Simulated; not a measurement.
Species: the lawrencium ion Lr31+. Configuration: [Xe] 4f14 5d4.

Method: scalar-relativistic Kohn-Sham, SCAN, spin-polarised, spherical densities, finite nucleus; open shells are filled with parallel spins first (spin-orbit coupling, left out, can overturn this in heavy ions); meta-GGA in the generalised Kohn-Sham scheme; Fermi nuclear charge, rms radius 5.95 fm (estimated from 0.836 A^(1/3) + 0.57 fm); computed with a radial shooting solver on a logarithmic mesh with Libxc functionals.

Energy parts (eV):
part                       energy
total                 -1009164.75
kinetic                1257283.02
electron-nucleus      -2550798.73
Hartree                 299180.28
exchange-correlation    -14829.30

Orbitals (lengths in bohr, moments of r in powers of bohr):
orbital,occ.,eigenvalue (eV),<r^4>
1s up,1,-154829.1,1.045e-07
1s down,1,-154829.0,1.045e-07
2s up,1,-31083.77,0.00001343
2s down,1,-31082.62,0.00001343
2p up,3,-24807.82,0.00001403
2p down,3,-24806.60,0.00001403
3s up,1,-8815.474,0.0004708
3s down,1,-8814.904,0.0004706
3p up,3,-7110.291,0.0006226
3p down,3,-7109.565,0.0006223
3d up,5,-5883.797,0.0004907
3d down,5,-5882.588,0.0004905
4s up,1,-3041.554,0.008836
4s down,1,-3039.585,0.008829
4p up,3,-2481.733,0.01300
4p down,3,-2480.003,0.01295
4d up,5,-2009.577,0.01561
4d down,5,-2007.427,0.01552
4f up,7,-1546.918,0.01454
4f down,7,-1544.687,0.01440
5s up,1,-1343.714,0.1172
5s down,1,-1334.266,0.1164
5p up,3,-1146.015,0.1747
5p down,3,-1135.831,0.1739
5d up,4,-960.2842,0.2427

The highest occupied level is 5d up at -960.28 eV. For comparison, the ionisation energy in NIST's Atomic Spectra Database is 985 eV (theoretical). In exact Kohn-Sham theory the highest level is minus the ionisation energy, but local and semilocal functionals leave it too shallow, through self-interaction and a potential that decays too fast; potentials with the right tail come closer. Summed over all electrons, <r^2> = 7.796 bohr^2, which gives a Langevin (diamagnetic) susceptibility term of -6.17 x 10^-6 cm^3/mol. The density falls to 0.001 e/bohr^3 at r = 1.41 bohr.

Empty levels of this run are not shown, since the potential may be unsettled where no density lies.

The run behind this took 0.28 s on one thread (processor not recorded).
